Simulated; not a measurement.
A structure relaxed at PBE-D4/def2-SVP, charge 0, singlet:

```xyz
64

F     7.385  -12.594    2.601
C     7.840  -11.752    1.635
F     9.087  -11.361    1.992
F     7.955  -12.493    0.500
C     6.903  -10.605    1.436
C     7.272   -9.315    1.602
C     6.437   -8.127    1.433
C     7.004   -6.849    1.649
C     6.248   -5.687    1.497
C     4.882   -5.739    1.120
C     4.137   -4.495    0.973
C     2.816   -4.367    0.652
C     2.068   -3.128    0.497
C     2.643   -1.837    0.632
C     1.875   -0.688    0.467
C     0.489   -0.751    0.160
C    -0.258    0.488   -0.006
C    -1.587    0.611   -0.297
C    -2.335    1.847   -0.471
C    -3.719    1.783   -0.770
C    -4.478    2.939   -0.951
C    -3.899    4.228   -0.845
C    -4.736    5.403   -1.048
C    -4.349    6.709   -0.979
C    -5.193    7.882   -1.187
C    -6.571    7.806   -1.517
C    -7.333    8.960   -1.706
C    -6.742   10.231   -1.574
C    -7.580   11.475   -1.720
F    -8.606   11.292   -2.588
F    -8.130   11.848   -0.535
F    -6.850   12.527   -2.164
C    -5.377   10.331   -1.253
C    -4.619    9.172   -1.064
C    -2.511    4.293   -0.543
C    -1.754    3.141   -0.362
C    -0.086   -2.041    0.027
C     0.682   -3.190    0.190
C     4.316   -7.025    0.903
C     5.071   -8.183    1.055
H     5.885  -10.905    1.141
H     8.317   -9.122    1.899
H     8.063   -6.777    1.943
H     6.715   -4.705    1.672
H     4.728   -3.581    1.151
H     2.223   -5.283    0.490
H     3.714   -1.735    0.865
H     2.349    0.300    0.575
H     0.341    1.406    0.121
H    -2.185   -0.308   -0.422
H    -4.199    0.796   -0.861
H    -5.552    2.855   -1.184
H    -5.791    5.178   -1.282
H    -3.296    6.937   -0.742
H    -7.055    6.825   -1.631
H    -8.397    8.881   -1.970
H    -4.910   11.322   -1.159
H    -3.550    9.258   -0.815
H    -2.018    5.272   -0.451
H    -0.683    3.241   -0.132
H    -1.156   -2.144   -0.212
H     0.208   -4.179    0.080
H     3.260   -7.113    0.606
H     4.593   -9.157    0.875
```

Question: Give its formula, name or SMILES.

Answer: `FC(F)(F)/C=C/c1ccc(/C=C/c2ccc(/C=C/c3ccc(/C=C/c4ccc(C(F)(F)F)cc4)cc3)cc2)cc1`.

Question: Summarise the bond lengths by kind (pairs closer than 1.2 times the sum of covalent radii, bridged metal pairs left out).

Answer: 37 × C–C 1.35 to 1.51 Å; 6 × C–F 1.35 to 1.36 Å; 24 × C–H 1.10 Å.

Single mean-field runs in def2-SVP are fitted with def2-universal-jkfit.

Cost: the PBE-D4/def2-SVP relaxation behind this (64 atoms in its input) took 72 s on one NVIDIA H100 GPU, with 2 threads of AMD EPYC 7R13. Command: `dft run in.yaml --threads 2 --pin off --events-out ev --progress --plain --max-ram 32768MiB --backend cuda --devices 0, --max-vram 18GiB`. The host and GPU were shared, and the program was a development build.
